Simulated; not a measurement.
**Abstraction of Cl: SiH2(CH3)Cl + CBrCl2 → SiH2(CH3) + CBrCl3**

Species: SiH2(CH3)Cl ((chlorosilyl)methane), singlet; CBrCl2 `Cl[C](Cl)Br`, doublet; SiH2(CH3), doublet; CBrCl3 (bromotrichloromethane) `ClC(Cl)(Cl)Br`, singlet. A radical takes Cl: the energy is the difference in strength between the Si–Cl bond broken and the C–Cl bond made.

Shapes, held fixed at every level: PBE0-D4/def2-TZVP. Programs: an electronic-structure code. The zero-point and thermal change to 298 K, harmonic and unscaled (PBE0-D4/def2-TZVP), is -3.7 kJ/mol.

```
               level                   kind  ΔH(298 K) (kJ/mol)  less CCSD(T)/def2-TZVPP core time (sum over the molecules)
         HF/def2-SVP           Hartree–Fock              +220.4                    +37.2                                  –
       HF/def2-TZVPP           Hartree–Fock              +226.3                    +43.1                                  –
   PBE-D4/def2-TZVPP                    GGA              +175.5                     -7.7                               30 s
r2SCAN-D4/def2-TZVPP               meta-GGA              +193.5                    +10.3                               68 s
  PBE0-D4/def2-TZVPP          global hybrid              +186.7                     +3.5                               41 s
    CCSD(T)/def2-SVP  coupled cluster or CI              +170.6                    -12.6                               38 s
  CCSD(T)/def2-TZVPP  coupled cluster or CI              +183.2                      0.0                             13 min
```

The highest level, CCSD(T)/def2-TZVPP, gives ΔH(298 K) = +183.2 kJ/mol; the levels span +170.6 to +226.3. The column of differences is taken from that level and isn't an error. No measured value is set beside it here. Open shells run unrestricted. Relativity is left out for Br. Outer-core shells of Br are correlated, in sets that cover them unevenly. Core time is wall time times threads, on shared x86 and Arm servers, and rough.

Wall time of the runs with 4 to 8 atoms in the input: CCSD(T)/def2-SVP single point (4 runs), 1.2 to 5.5 s each; PBE-D4/def2-TZVPP single point (4 runs), 2.2 to 3.4 s each; PBE0-D4/def2-TZVPP single point (4 runs), 3.1 to 3.6 s each; r2SCAN-D4/def2-TZVPP single point (4 runs), 5 to 7 s each; CCSD(T)/def2-TZVPP single point (4 runs), 33 s to 2.1 min each; PBE0-D4/def2-TZVP vibrational analysis (4 runs), 61 to 74 s each. They ran on 2 to 4 threads of Arm Neoverse V1 (where recorded). The times give a sense of scale, and aren't a controlled comparison. Some hosts were shared, and the program was a development build.
